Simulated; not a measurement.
Consider the hydrogenolysis of the Se–C bond: `CO[SiH](F)[Se]C` + H₂ → `CO[SiH](F)[SeH]` + CH₄.

Program: an electronic-structure code. Geometries: PBE0-D4/def2-TZVP. ΔE: electronic, gas phase. CCSD(T)/CBS is the MP2 limit (def2-TZVPP, def2-QZVPP) plus CCSD(T) − MP2 in def2-TZVPP, frozen cores. This one scheme is used for every species. Functionals use def2-TZVPP. B3LYP here is the variant with VWN-RPA as its local correlation; programs differ in this. For Se outer-core shells are correlated without core-valence functions, which leaves a few kJ/mol of doubt a bond. Scalar relativity is left out up to krypton. One conformer a species, not always the lowest.

CCSD(T)/CBS gives -17.8 kcal/mol.

(1) Another level gave -18.5 kcal/mol. Which?
A. B3LYP/def2-TZVPP
B. PBE0/def2-TZVPP
C. MP2/def2-TZVPP
D. PBE/def2-TZVPP

Largest T1 diagnostic among the species: 0.011.

## Answers

(1) D. PBE -18.5, B3LYP -20.4, PBE0 -19.4, MP2/def2-TZVPP -16.7 kcal/mol.

In def2-TZVPP, CCSD(T) changes the Hartree–Fock value by +5.1 kcal/mol (the triples alone add +1.2 kcal/mol) and MP2 changes it by +6.3 kcal/mol. The D4 term adds +2.3 kcal/mol with B3LYP and +1.2 kcal/mol with PBE0; it sums over pairs of atoms, weighted by their polarisabilities, and B3LYP, whose exchange is more repulsive, gets the larger term.

CCSD(T)/CBS has its own doubt, a few kJ/mol and more with outer-core shells, so smaller differences from it don't rank the levels.

Wall-clock times of runs on species here: PBE0-D4/def2-TZVP relaxation (4 runs), 0.15 s to 1.7 min each. They ran on 2 to 4 threads of AMD EPYC 7R13 or Intel Xeon Platinum 8488C (where recorded), plus one NVIDIA H100 GPU for one of the runs. Some shared hosts and GPUs; development build.
